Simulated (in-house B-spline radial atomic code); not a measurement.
Radial electron density of Pa3+, [Rn] (5f5/2)2. Level of theory: Dirac-Hartree-Fock, average of the jj configuration, Fermi nucleus of rms radius 5.69952 fm; calculated with an all-electron radial atomic-structure program (B-spline basis).

Columns: r (bohr), 4πr²n(r) (electrons per bohr), bar.

```
0.000341      4.7 #
0.000424    6.489 ##
0.000529    8.942 ##
0.000658    12.18 ###
 0.00082    16.52 ####
 0.00102    22.15 ######
 0.00127    29.45 #######
 0.00158    38.66 ##########
 0.00197    50.14 #############
 0.00246    63.98 ################
 0.00306    79.55 ####################
 0.00381    96.38 ########################
 0.00474      113 ############################
 0.00591    127.5 ################################
 0.00736    137.2 ##################################
 0.00916    140.3 ###################################
  0.0114    136.5 ##################################
  0.0142    128.6 ################################
  0.0177    123.1 ###############################
   0.022    127.1 ################################
  0.0274    143.4 ####################################
  0.0342    165.1 #########################################
  0.0426    175.8 ############################################
   0.053    165.8 #########################################
   0.066    146.2 #####################################
  0.0822    143.3 ####################################
   0.102    161.7 ########################################
   0.128    168.1 ##########################################
   0.159    137.4 ##################################
   0.198    105.5 ##########################
   0.246      111 ############################
   0.307    121.7 ##############################
   0.382     95.2 ########################
   0.476    56.31 ##############
   0.592    40.07 ##########
   0.738    35.15 #########
   0.919    25.34 ######
    1.14    15.76 ####
    1.43    10.62 ###
    1.77    7.331 ##
    2.21     3.79 #
    2.75    1.318 
    3.43   0.2787 
    4.27  0.03438 
    5.32 0.002277 
    6.62 8.056e-05
```

On this grid the curve has 4 maxima, near 0.00916, 0.0426, 0.128, 0.307 bohr.

The 6p1/2 radial function P(r) = rR(r), positive near the nucleus, with its small component Q(r) (sign convention: Q ≈ (P' + κP/r)/2c):

```json
{"r (bohr)": "0.00022", "P": "0.002344", "Q": "0.006643"}
{"r (bohr)": "0.000341", "P": "0.003607", "Q": "0.009242"}
{"r (bohr)": "0.000529", "P": "0.005392", "Q": "0.01274"}
{"r (bohr)": "0.00082", "P": "0.008025", "Q": "0.01738"}
{"r (bohr)": "0.00127", "P": "0.01206", "Q": "0.02339"}
{"r (bohr)": "0.00197", "P": "0.01849", "Q": "0.03094"}
{"r (bohr)": "0.00306", "P": "0.02898", "Q": "0.0398"}
{"r (bohr)": "0.00474", "P": "0.04596", "Q": "0.04884"}
{"r (bohr)": "0.00736", "P": "0.07286", "Q": "0.05566"}
{"r (bohr)": "0.0114", "P": "0.1109", "Q": "0.05564"}
{"r (bohr)": "0.0177", "P": "0.1525", "Q": "0.04289"}
{"r (bohr)": "0.0274", "P": "0.1657", "Q": "0.01491"}
{"r (bohr)": "0.0426", "P": "0.08885", "Q": "-0.01899"}
{"r (bohr)": "0.066", "P": "-0.1022", "Q": "-0.03185"}
{"r (bohr)": "0.102", "P": "-0.2331", "Q": "-0.006898"}
{"r (bohr)": "0.159", "P": "0.007411", "Q": "0.02189"}
{"r (bohr)": "0.246", "P": "0.3297", "Q": "0.006451"}
{"r (bohr)": "0.382", "P": "-0.05652", "Q": "-0.01561"}
{"r (bohr)": "0.592", "P": "-0.4959", "Q": "-0.001747"}
{"r (bohr)": "0.919", "P": "0.1961", "Q": "0.01011"}
{"r (bohr)": "1.43", "P": "0.909", "Q": "0.003311"}
{"r (bohr)": "2.21", "P": "0.611", "Q": "-0.001151"}
{"r (bohr)": "3.43", "P": "0.1346", "Q": "-0.0005544"}
{"r (bohr)": "5.32", "P": "0.007092", "Q": "-3.796e-05"}
```

Cost: the calculation behind this took 1.4 s (wall time) on one thread (processor not recorded).
